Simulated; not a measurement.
Species: Bh2+. Configuration: [Rn] 5f12 6d4 7s2 7p1 (not the ground configuration).

Method: Dirac Kohn-Sham, BLYP, spin-unpolarised, spherical densities, point nucleus; open shells fill j = l - 1/2 first; computed with a radial shooting solver on a logarithmic mesh with Libxc functionals.

Energy parts (eV):
total: -1139703.20
kinetic: 1575345.89
electron-nucleus: -3105924.33
Hartree: 408353.85
exchange-correlation: -17478.61

Orbitals (lengths in bohr, moments of r in powers of bohr; r(90%) holds 90 % of the orbital's charge):
\begin{tabular}{lrrr}
orbital & occ. & eigenvalue (eV) & r(90%) \\ \hline
1s1/2 & 2 & -170216.4 & 0.0201 \\
2s1/2 & 2 & -33860.17 & 0.0703 \\
2p1/2 & 2 & -32759.84 & 0.0599 \\
2p3/2 & 4 & -24337.90 & 0.0767 \\
3s1/2 & 2 & -8972.240 & 0.171 \\
3p1/2 & 2 & -8481.906 & 0.164 \\
3p3/2 & 4 & -6466.006 & 0.195 \\
3d3/2 & 4 & -5757.043 & 0.173 \\
3d5/2 & 6 & -5394.879 & 0.181 \\
4s1/2 & 2 & -2516.973 & 0.356 \\
4p1/2 & 2 & -2288.786 & 0.355 \\
4p3/2 & 4 & -1725.040 & 0.412 \\
4d3/2 & 4 & -1385.312 & 0.411 \\
4d5/2 & 6 & -1290.453 & 0.426 \\
4f5/2 & 6 & -843.4722 & 0.412 \\
4f7/2 & 8 & -816.1178 & 0.419 \\
5s1/2 & 2 & -645.9826 & 0.697 \\
5p1/2 & 2 & -548.4660 & 0.719 \\
5p3/2 & 4 & -392.6350 & 0.836 \\
5d3/2 & 4 & -254.7190 & 0.911 \\
5d5/2 & 6 & -232.0615 & 0.948 \\
6s1/2 & 2 & -129.1727 & 1.45 \\
6p1/2 & 2 & -96.2146 & 1.58 \\
5f5/2 & 6 & -72.7782 & 1.21 \\
5f7/2 & 6 & -68.4300 & 1.24 \\
6p3/2 & 4 & -65.5843 & 1.91 \\
6d3/2 & 4 & -28.7932 & 2.58 \\
6d5/2 & 0 & -26.2088 & 2.73 \\
7s1/2 & 2 & -26.0574 & 3.45 \\
7p1/2 & 1 & -18.5806 & 4.07 \\
7p3/2 & 0 & -14.5673 & 4.86 \\
\end{tabular}

The highest occupied level is 7p1/2 at -18.581 eV. The configuration is held as typed, so some empty levels lie below it. Summed over all electrons, <r^2> = 68.68 bohr^2, which gives a Langevin (diamagnetic) susceptibility term of -54.4 x 10^-6 cm^3/mol.

The calculation behind this took 0.25 s on one thread (processor not recorded).
